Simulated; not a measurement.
Rh2+, 43 electrons, occupied as [Kr] 4d7 (the NIST ground configuration).

All-electron calculation, scalar-relativistic Kohn-Sham, PBE, spin-polarised, spherical densities, finite nucleus; open shells are filled with parallel spins first (spin-orbit coupling, left out, can overturn this in heavy ions); Fermi nuclear charge, rms radius 4.4945 fm. Program: a radial shooting solver on a logarithmic mesh with Libxc functionals.

Energy parts (eV):
| part | energy |
|---|---|
| total | -130154.790 |
| kinetic | 134792.499 |
| electron-nucleus | -313272.347 |
| Hartree | 52079.512 |
| exchange-correlation | -3754.454 |

Orbitals (lengths in bohr, moments of r in powers of bohr; <r^-3> diverges for s and p1/2; r(max) is where P^2 peaks; r(90%) holds 90 % of the orbital's charge):
orbital,occ.,eigenvalue (eV),r(max),r(90%),<r^-3>,<1/r>
1s up,1,-23058.96,0.02118,0.0585,-,47.05
1s down,1,-23058.97,0.02118,0.0585,-,47.05
2s up,1,-3361.237,0.1198,0.219,-,10.65
2s down,1,-3360.756,0.1198,0.219,-,10.65
2p up,3,-3014.535,0.09576,0.201,3244,10.32
2p down,3,-3014.174,0.09576,0.201,3245,10.32
3s up,1,-617.9737,0.3514,0.576,-,3.711
3s down,1,-617.7349,0.3515,0.576,-,3.710
3p up,3,-504.0144,0.3446,0.588,564.8,3.534
3p down,3,-503.7405,0.3447,0.588,564.6,3.534
3d up,5,-321.8463,0.2914,0.588,76.53,3.307
3d down,5,-321.4126,0.2915,0.588,76.50,3.307
4s up,1,-104.3410,0.8820,1.42,-,1.401
4s down,1,-102.2205,0.8799,1.42,-,1.407
4p up,3,-72.1868,0.9444,1.59,89.13,1.256
4p down,3,-69.9525,0.9418,1.59,89.96,1.260
4d up,5,-26.6816,1.130,2.26,7.122,0.9274
4d down,2,-24.4739,1.128,2.31,7.043,0.9198
5s up,0,-20.1400,2.331,3.83,-,0.4866
5s down,0,-19.0261,2.378,3.93,-,0.4726
5p up,0,-14.1088,2.799,4.63,9.054,0.3993
5p down,0,-13.3171,2.868,4.77,8.209,0.3860

The highest occupied level is 4d down at -24.474 eV. Spin moment in Bohr magnetons: 3. The density falls to 0.001 e/bohr^3 at r = 3.42 bohr. For comparison, the ionisation energy in NIST's Atomic Spectra Database is 31.060 eV (semi-empirical). In exact Kohn-Sham theory the highest level is minus the ionisation energy, but local and semilocal functionals leave it too shallow, through self-interaction and a potential that decays too fast; potentials with the right tail come closer. Summed over all electrons, <r^2> = 30.72 bohr^2, which gives a Langevin (diamagnetic) susceptibility term of -24.3 x 10^-6 cm^3/mol. The electron density at the nucleus is 1.238e+05 e/bohr^3 (large components only).

Run on one thread of a shared host, so times are rough (Arm Neoverse V2): 0.19 s of CPU time, 0.19 s wall, 15 iterations on 2254 mesh points.
